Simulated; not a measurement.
Values are calculated unless marked as measured or tabulated.
At III, 83 electrons, occupied as [Hg] 6p3.

Level of theory: Dirac Kohn-Sham, LDA (Slater exchange, VWN5 correlation), spin-unpolarised, spherical densities, finite nucleus; open shells fill j = l - 1/2 first; Fermi nuclear charge, rms radius 5.5391 fm (a radial shooting solver on a logarithmic mesh with Libxc functionals).

Energy parts (hartree):
total: -22906.5788
kinetic: 26997.6083
electron-nucleus: -58202.5593
Hartree: 8701.2920
exchange-correlation: -402.9199

Orbitals (lengths in bohr, moments of r in powers of bohr; r(90%) holds 90 % of the orbital's charge):
| orbital | occ. | eigenvalue (hartree) | <r^2> | <r^4> | r(90%) | small-component weight |
|---|---|---|---|---|---|---|
| 1s1/2 | 2 | -3513.842 | 0.0003258 | 2.964e-07 | 0.0281 | 1.06e-01 |
| 2s1/2 | 2 | -637.0918 | 0.004861 | 0.00004178 | 0.100 | 2.46e-02 |
| 2p1/2 | 2 | -613.2254 | 0.003397 | 0.00002437 | 0.0872 | 2.47e-02 |
| 2p3/2 | 4 | -517.7883 | 0.004573 | 0.00004104 | 0.0995 | 2.15e-02 |
| 3s1/2 | 2 | -155.9190 | 0.03146 | 0.001500 | 0.244 | 8.33e-03 |
| 3p1/2 | 2 | -144.9999 | 0.02846 | 0.001289 | 0.235 | 8.29e-03 |
| 3p3/2 | 4 | -123.4904 | 0.03473 | 0.001888 | 0.259 | 7.35e-03 |
| 3d3/2 | 4 | -105.5136 | 0.02634 | 0.001223 | 0.233 | 7.24e-03 |
| 3d5/2 | 6 | -100.9861 | 0.02803 | 0.001369 | 0.240 | 7.00e-03 |
| 4s1/2 | 2 | -37.20085 | 0.1493 | 0.03209 | 0.521 | 2.92e-03 |
| 4p1/2 | 2 | -32.39570 | 0.1504 | 0.03339 | 0.528 | 2.83e-03 |
| 4p3/2 | 4 | -27.01446 | 0.1806 | 0.04793 | 0.577 | 2.46e-03 |
| 4d3/2 | 4 | -19.17440 | 0.1849 | 0.05350 | 0.595 | 2.26e-03 |
| 4d5/2 | 6 | -18.17054 | 0.1950 | 0.05942 | 0.611 | 2.17e-03 |
| 4f5/2 | 6 | -7.94188 | 0.2045 | 0.07888 | 0.653 | 1.81e-03 |
| 4f7/2 | 8 | -7.70302 | 0.2102 | 0.08332 | 0.662 | 1.78e-03 |
| 5s1/2 | 2 | -7.50364 | 0.6969 | 0.6920 | 1.12 | 8.41e-04 |
| 5p1/2 | 2 | -5.77796 | 0.7826 | 0.8940 | 1.20 | 7.52e-04 |
| 5p3/2 | 4 | -4.67206 | 0.9533 | 1.332 | 1.32 | 6.33e-04 |
| 5d3/2 | 4 | -2.21159 | 1.387 | 3.084 | 1.63 | 4.45e-04 |
| 5d5/2 | 6 | -2.06616 | 1.482 | 3.534 | 1.69 | 4.18e-04 |
| 6s1/2 | 2 | -1.35553 | 4.006 | 23.45 | 2.71 | 1.62e-04 |
| 6p1/2 | 2 | -0.94413 | 5.378 | 43.42 | 3.17 | 1.20e-04 |
| 6p3/2 | 1 | -0.80532 | 6.667 | 66.32 | 3.53 | 9.67e-05 |
| 7s1/2 | 0 | -0.40394 | 20.84 | 612.5 | 6.12 | 3.73e-05 |
| 5f5/2 | 0 | -0.19912 | 21.46 | 905.9 | 6.86 | 3.21e-05 |
| 5f7/2 | 0 | -0.19763 | 22.01 | 946.0 | 6.93 | 3.06e-05 |

The highest occupied level is 6p3/2 at -21.914 eV. Summed over all electrons, <r^2> = 53.36 bohr^2, which gives a Langevin (diamagnetic) susceptibility term of -42.3 x 10^-6 cm^3/mol.

Time and hardware: the run behind this needed 0.26 s (wall time) on one thread (processor not recorded).
